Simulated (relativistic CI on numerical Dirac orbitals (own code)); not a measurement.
## Electric-dipole lines of Og71+

Computed by Dirac-Coulomb-Breit CI, separate exchange-only KLI orbitals for each configuration, a model potential for QED, unscaled Slater integrals (own radial code, finite nucleus).

Configuration list (outside the closed core [Ar] 3d10): 4s²4p⁶4d¹⁰4f, 4s²4p⁶4d⁹4f², 4s²4p⁶4d¹⁰5s, 4s²4p⁵4d¹⁰4f², 4s²4p⁶4d¹⁰5p, 4s²4p⁶4d⁹4f5s, 4s4p⁶4d¹⁰4f², 4s²4p⁶4d¹⁰5d, 4s²4p⁶4d⁹4f5p, 4s²4p⁶4d¹⁰5f, 4s²4p⁶4d¹⁰5g, 4s²4p⁵4d¹⁰4f5s, 4s²4p⁶4d¹⁰6s, 4s²4p⁶4d⁹4f5f, 4s²4p⁶4d¹⁰6p, 4s²4p⁶4d¹⁰6d, 4s²4p⁶4d¹⁰6f, 4s4p⁶4d¹⁰5s², 4s²4p⁵4d¹⁰4f5d, 4s²4p⁶4d¹⁰7s. Double excitations out of closed p, d and f shells are left out; levels of such configurations are missing from the list, as are those of other unlisted configurations, and high levels can miss mixing partners.

| λ vac (nm) | Lower | Upper | A (s⁻¹) | E lower (eV) | E upper (eV) |
| --- | --- | --- | --- | --- | --- |
| 0.50516 | 4s²4p⁶4d¹⁰4f ²F°5/2 [1] | 4s²4p⁶4d⁹4f5f ²G7/2 [400] | 1.14e+14 | 0.00 | 2454.33 |
| 0.50525 | 4s²4p⁶4d¹⁰4f ²F°5/2 [1] | 4s²4p⁶4d⁹4f5f ²F5/2 [399] | 1.72e+14 | 0.00 | 2453.91 |
| 0.56103 | 4s²4p⁶4d¹⁰4f ²F°5/2 [1] | 4s²4p⁶4d¹⁰5g ²G7/2 [324] | 7.51e+13 | 0.00 | 2209.94 |
| 0.56107 | 4s²4p⁶4d¹⁰4f ²F°5/2 [1] | 4s²4p⁶4d¹⁰5g ²G7/2 [323] | 1.09e+14 | 0.00 | 2209.79 |
| 0.57443 | 4s²4p⁶4d¹⁰4f ²F°7/2 [2] | 4s²4p⁶4d¹⁰5g ²G9/2 [333] | 1.77e+14 | 61.73 | 2220.12 |
| 0.64570 | 4s²4p⁶4d¹⁰4f ²F°7/2 [2] | 4s²4p⁵4d¹⁰4f5s ²D5/2 [273] | 5.34e+13 | 61.73 | 1981.88 |
| 0.64589 | 4s²4p⁶4d¹⁰4f ²F°7/2 [2] | 4s²4p⁵4d¹⁰4f5s ²F7/2 [272] | 6.09e+13 | 61.73 | 1981.31 |
| 0.64689 | 4s²4p⁶4d¹⁰4f ²F°5/2 [1] | 4s²4p⁵4d¹⁰4f5s ²F5/2 [245] | 7.47e+13 | 0.00 | 1916.63 |
| 0.64918 | 4s²4p⁶4d¹⁰4f ²F°5/2 [1] | 4s²4p⁵4d¹⁰4f5s ²G7/2 [241] | 5.04e+13 | 0.00 | 1909.86 |
| 0.64996 | 4s²4p⁶4d¹⁰4f ²F°7/2 [2] | 4s²4p⁵4d¹⁰4f5s ²G9/2 [267] | 5.67e+13 | 61.73 | 1969.29 |
| 0.75161 | 4s²4p⁶4d¹⁰4f ²F°7/2 [2] | 4s²4p⁶4d⁹4f5p ²F7/2 [235] | 3.06e+13 | 61.73 | 1711.31 |
| 1.8263 | 4s²4p⁶4d¹⁰4f ²F°5/2 [1] | 4s²4p⁶4d⁹4f² ²F5/2 [79] | 1.69e+13 | 0.00 | 678.88 |
| 1.8382 | 4s²4p⁶4d¹⁰4f ²F°7/2 [2] | 4s²4p⁶4d⁹4f² ²D5/2 [97] | 1.19e+13 | 61.73 | 736.22 |
| 1.8397 | 4s²4p⁶4d¹⁰4f ²F°5/2 [1] | 4s²4p⁶4d⁹4f² ²D3/2 [76] | 1.26e+13 | 0.00 | 673.95 |
| 1.8464 | 4s²4p⁶4d¹⁰4f ²F°7/2 [2] | 4s²4p⁶4d⁹4f² ²F7/2 [96] | 1.77e+13 | 61.73 | 733.24 |
| 1.8656 | 4s²4p⁶4d¹⁰4f ²F°7/2 [2] | 4s²4p⁶4d⁹4f² ²G9/2 [94] | 9.43e+12 | 61.73 | 726.31 |
| 1.9089 | 4s²4p⁶4d¹⁰4f ²F°5/2 [1] | 4s²4p⁶4d⁹4f² ²G7/2 [71] | 7.54e+12 | 0.00 | 649.52 |
| 2.0911 | 4s²4p⁶4d⁹4f² ²K13/2 [6] | 4s²4p⁵4d¹⁰4f² ²I°11/2 [113] | 5.28e+12 | 421.35 | 1014.26 |
| 2.3470 | 4s²4p⁶4d¹⁰4f ²F°5/2 [1] | 4s²4p⁶4d⁹4f² ²G7/2 [46] | 4.13e+12 | 0.00 | 528.26 |
| 2.3738 | 4s²4p⁶4d¹⁰4f ²F°7/2 [2] | 4s²4p⁶4d⁹4f² ²F7/2 [63] | 3.19e+12 | 61.73 | 584.04 |

Terms are leading LS components. Brackets give the number of a level in order of energy, since labels repeat. The list gives strong lines, with weight on those to low levels, without lines whose two gauges differ by over a factor of 2.5, among the lowest 400 of 733 levels, so that lines to higher ones, which can be the strongest, are missing. Levels whose partners in the same complex of configurations lie outside the list can be far off, and so can their lines. Rates are taken at the computed energies, electric ones in the length gauge.

At this charge energies of transitions that change n are usually good to better than 1 %, and those within a shell (Δn = 0) to a few per cent.

LS names give the leading component of a level, which can be under half, so a name can repeat, a term be missing and a line seem to break the LS rules.

Timing: the run behind this took 1.6 s of wall time on one thread of Arm Neoverse V2. The host was shared, so the time is rough.
